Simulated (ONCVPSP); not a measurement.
Configuration tests for U (ONCV)

- Element: uranium (U)
- Generator: ONCVPSP 4.0.1
- Type: optimised norm-conserving Vanderbilt (ONCV)
- Functional: LDA (Perdew-Wang 92)
- Relativity: fully relativistic
- Frozen core: [Xe] 4f14 5d10
- Valence charge: 14
- Reference configuration: 5f3 6s2 6p6 6d1 7s2
- Partial waves: 6s+7s: rc 2.30 bohr, ncon 5, nbas 10, qcut 4.5 1/bohr, 2 projectors; 6p: rc 2.85 bohr, ncon 3, nbas 7, qcut 4.6 1/bohr, 1 projector; 6d: rc 2.55 bohr, ncon 4, nbas 8, qcut 4.5 1/bohr, 2 projectors, debl 1.4 Ha; 5f: rc 1.65 bohr, ncon 3, nbas 7, qcut 11.6 1/bohr, 2 projectors, debl 1.5 Ha
- Local potential: polynomial inside 1.55 bohr (lpopt 5, dvloc0 6 Ha)
- Core correction: Teter function, fcfact 3, rcfact 1.2

Open shells are filled in proportion to 2j + 1.

Energies are relative to the spin-unpolarised reference configuration 5f3 6s2 6p6 6d1 7s2; without spin polarisation the order of configurations can differ from experiment. Not all tests gave a result: 1 of 4 tests not solved or not reliable.

```csv
valence configuration,charge,ΔE all-electron (eV),error AE − PS (meV)
5f3 6s2 6p6 6d1 7s1,+1,6.929,0.0
5f3 6s2 6p6 6d1 7s0,+2,19.266,-0.8
5f2 6s2 6p6 6d2 7s2,0,1.966,+38
```

Levels in the configuration 5f3 6s2 6p6 6d1 7s1:

| level | all-electron (eV) | pseudo (eV) |
| --- | --- | --- |
| 5f j=7/2 | -9.097 | -9.106 |
| 5f j=5/2 | -9.937 | -9.946 |
| 6s j=1/2 | -53.955 | -53.961 |
| 6p j=3/2 | -27.257 | -27.254 |
| 6p j=1/2 | -36.238 | -36.239 |
| 6d j=5/2 | -7.863 | -7.861 |
| 6d j=3/2 | -8.451 | -8.449 |
| 7s j=1/2 | -9.560 | -9.561 |

The ONCVPSP run behind this took 10 s of wall time on one thread (processor not recorded).
